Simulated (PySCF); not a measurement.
Ranking problems on computed properties.

All species are isolated and taken at one optimised geometry, non-relativistic unless stated; the electronic structure was computed with PySCF and density fitting.

Dipoles, sizes and rotational constants follow the conformer. The torsions of the flexible species, by atom-mapped SMILES:
- `[H]/[N:9]=[CH:8]/[C:5]([SiH2:4][C:2]([CH3:1])=[O:3])([CH3:6])[CH3:7]`: C1–C2–Si4–C5 -141°, C2–Si4–C5–C6 -61°, Si4–C5–C8–N9 7°
- `[CH3:1][C:2](=[O:3])[C@@H:4]1[CH2:5][C@@:6]1([SiH3:7])[CH2:8][NH2:9]`: C1–C2–C4–C5 -132°, C5–C6–C8–N9 36°, H–N9–C8–C6 -71°, H–N9–C8–C6 171°
- `[CH:1]#[C:2]/[CH:3]=[C:4]1[CH:5]=[C:6]\1[CH2:7][CH3:8]`: C5–C6–C7–C8 0°
- `[CH2:1]=[CH:2][C@H:3]1[CH:4]=[CH:5][P@H+:6]([CH3:7])[CH:8]=[CH:9]1`: C1–C2–C3–C4 118°
- `[CH2:1]=[CH:2][CH2:3][CH2:4][S:5](=[O:6])(=[O:7])[CH2:8][CH3:9]`: C1–C2–C3–C4 -128°, C2–C3–C4–S5 -75°, C3–C4–S5–O6 -52°, C4–S5–C8–C9 -176°
- `[OH:1][c:2]1[c:3]([F:4])[cH:5][cH:6][cH:7][c:8]1[F:9]`: H–O1–C2–C3 0°
- `[CH3:1][CH2:2][CH2:3][CH2:4][CH2:5][NH2:6]`: C1–C2–C3–C4 -67°, C2–C3–C4–C5 -173°, C3–C4–C5–N6 -65°, H–N6–C5–C4 62°, H–N6–C5–C4 -57°
- `[OH:1][Si@@:2]([SiH3:3])([O:4][SiH3:5])[SiH2:6][SiH3:7]`: O1–Si2–O4–Si5 -108°, O1–Si2–Si6–Si7 -67°, H–O1–Si2–Si3 -155°
- `[CH2:1]=[CH:2][C+:3]1[CH:4][CH:5]=[CH:6][CH:7]=[CH:8]1`: C1–C2–C3–C4 180°
- `[CH2:1][CH2:2][O:3][SiH2:4][CH2:5][Cl:6]`: C1–C2–O3–Si4 -179°, C2–O3–Si4–C5 -178°, O3–Si4–C5–Cl6 180°

The conformers of `F[C@@H]1C[C@]2(F)O[C@]2(F)[C@@H]1F` aren't listed.

Question: Rank by HOMO–LUMO gap, highest first (PBE0/pcSseg-1 at GFN2-xTB geometries).
A. `CC(=O)[C@@H]1C[C@@]1([SiH3])CN`
B. `F[C@@]12O[C@@]1([C@@H]([C@@H](C2)F)F)F`
C. `C=C[C@H]1C=C[P@H+](C)C=C1`
D. `[H]/N=C/C(C)(C)[SiH2]C(C)=O`
E. `C#C/C=C1C=C\1CC`

Answer: B (9.24 eV), A (6.40 eV), C (6.02 eV), D (5.65 eV), E (5.19 eV).

Give the two extremes of that set in kcal/mol.

`C#C/C=C1C=C\1CC`: 120 kcal/mol; `F[C@@H]1C[C@]2(F)O[C@]2(F)[C@@H]1F`: 213 kcal/mol.

Question: Rank by HOMO energy, lowest first (PBE0/pcSseg-1 at GFN2-xTB geometries).
A. `Oc1c(F)cccc1F`
B. `O[Si@@]([SiH3])(O[SiH3])[SiH2][SiH3]`
C. `C(CCC)CN`
D. `C1[C@]2(F)O[C@]2(F)[C@H](F)[C@@H]1F`
E. `C(=C)CCS(=O)(CC)=O`

Answer: D (-8.48 eV), E (-7.58 eV), B (-7.46 eV), A (-6.98 eV), C (-6.64 eV).

Give the two extremes of that set in hartree.

`F[C@@H]1C[C@]2(F)O[C@]2(F)[C@@H]1F`: -0.312 Eh; `CCCCCN`: -0.244 Eh.

Question: Rank by dipole moment, highest first (PBE0/pcSseg-1 at GFN2-xTB geometries).
A. `Oc1c(F)cccc1F`
B. `[H]/N=C/C(C)(C)[SiH2]C(C)=O`
C. `C(CCCN)C`
D. `C=CCCS(=O)(=O)CC`

Answer: D (4.33 D), B (2.80 D), A (1.93 D), C (1.42 D).

By how much do the two ends of that ranking differ?

By 2.91 D, between `C=CCCS(=O)(=O)CC` and `CCCCCN`.

Question: Rank by smallest rotational constant, highest first (GFN2-xTB).
A. `CC(=O)[C@@H]1C[C@@]1([SiH3])CN`
B. `C([C+]1[CH]C=CC=C1)=C` [radical]
C. `[CH2]CO[SiH2]CCl` [radical]
D. `[H]/N=C/C(C)(C)[SiH2]C(C)=O`
E. `[SiH2]([SiH3])[Si@@]([SiH3])(O)O[SiH3]`
F. `Oc1c(F)cccc1F`
G. `CCCCCN`

Answer: G (1.463 GHz), B (1.205 GHz), F (1.006 GHz), D (0.947 GHz), A (0.815 GHz), C (0.735 GHz), E (0.480 GHz).

Time and hardware: 11 timed runs behind this (inputs of 13 to 22 atoms) took 27 s to 1.9 min of wall time each (median 75 s), on one thread of various AMD EPYC and Arm Neoverse processors (where recorded). Some hosts were shared, so the times are rough.
